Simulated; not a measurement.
Two members of one family (Series ZnMeX), computed with an electronic-structure code in the gas phase. The two geometries come from different levels. Binding counts from free atoms in the multiplicity of their measured ground term, without zero-point energy. The structures are stationary points that may keep the symmetry of their start.

First: ZnMe(CN) (singlet, charge 0, B3LYP-D4/def2-SVP geometry).

Cartesian coordinates in Å:
```
Zn 0.347 0.363 0.238
C -0.859 -0.901 -0.590
H -1.005 -1.782 0.055
H -0.461 -1.245 -1.557
H -1.845 -0.441 -0.769
C 1.549 1.623 1.062
N 2.275 2.384 1.561
```

```
                 level  HOMO (eV)  LUMO (eV)  gap (eV)  binding per atom (eV)
     BLYP-D4/def2-TZVP      -7.42      -1.92      5.50                   3.86
      PBE0-D4/def2-SVP      -8.62      -0.30      8.32                   3.92
     PBE0-D4/def2-TZVP      -8.78      -1.15      7.62                   3.87
    BHLYP-D4/def2-TZVP      -9.89      -0.45      9.44                   3.68
CAM-B3LYP-D4/def2-TZVP     -10.20      -0.33      9.87                   3.86
```

Metal–donor distances: 2 × C 1.93 Å.

Second: ZnMe(NH2) (singlet, charge 0, r2SCAN-D4/def2-TZVP geometry).

```tsv
atom	x (Å)	y (Å)	z (Å)
Zn1	0.254	-0.065	-0.146
C2	-1.307	0.332	0.897
H3	-2.164	0.562	0.260
H4	-1.126	1.191	1.547
H5	-1.573	-0.517	1.531
N6	1.808	-0.450	-1.005
H7	2.231	0.270	-1.575
H8	1.877	-1.324	-1.509
```

Q: What does the change do? Estimate second minus first.

A: 
```json
{"level": "BLYP-D4/def2-TZVP", "Δ HOMO (eV)": "2.25", "Δ LUMO (eV)": "1.19", "Δ gap (eV)": "-1.06", "Δ binding per atom (eV)": "-0.66"}
{"level": "PBE0-D4/def2-SVP", "Δ HOMO (eV)": "2.52", "Δ LUMO (eV)": "0.62", "Δ gap (eV)": "-1.90", "Δ binding per atom (eV)": "-0.69"}
{"level": "PBE0-D4/def2-TZVP", "Δ HOMO (eV)": "2.16", "Δ LUMO (eV)": "1.18", "Δ gap (eV)": "-0.98", "Δ binding per atom (eV)": "-0.65"}
{"level": "BHLYP-D4/def2-TZVP", "Δ HOMO (eV)": "2.01", "Δ LUMO (eV)": "1.01", "Δ gap (eV)": "-1.00", "Δ binding per atom (eV)": "-0.57"}
{"level": "CAM-B3LYP-D4/def2-TZVP", "Δ HOMO (eV)": "2.13", "Δ LUMO (eV)": "1.07", "Δ gap (eV)": "-1.06", "Δ binding per atom (eV)": "-0.62"}
```

Metal–donor distances: 1 × C 1.92 Å, 1 × N 1.82 Å.

Wall-clock times: PBE0-D4/def2-SVP single point (2 runs, 7 to 8 atoms), 1.6 to 1.9 s each; BLYP-D4/def2-TZVP single point (2 runs, 7 to 8 atoms), 1.6 to 2.3 s each; BHLYP-D4/def2-TZVP single point (2 runs, 7 to 8 atoms), 2.3 to 3.2 s each; CAM-B3LYP-D4/def2-TZVP single point (2 runs, 7 to 8 atoms), 3.5 to 4.4 s each; PBE0-D4/def2-TZVP single point (6 runs, 7 to 8 atoms), 3.3 to 61 s each; r2SCAN-D4/def2-TZVP relaxation (8 atoms), 13 s; B3LYP-D4/def2-SVP relaxation (7 atoms), 21 s. They ran on 4 threads of Intel Xeon at 2.5 GHz. The times give a sense of scale, and aren't a controlled comparison. The hosts were shared, so the times are rough. The program was a development build.
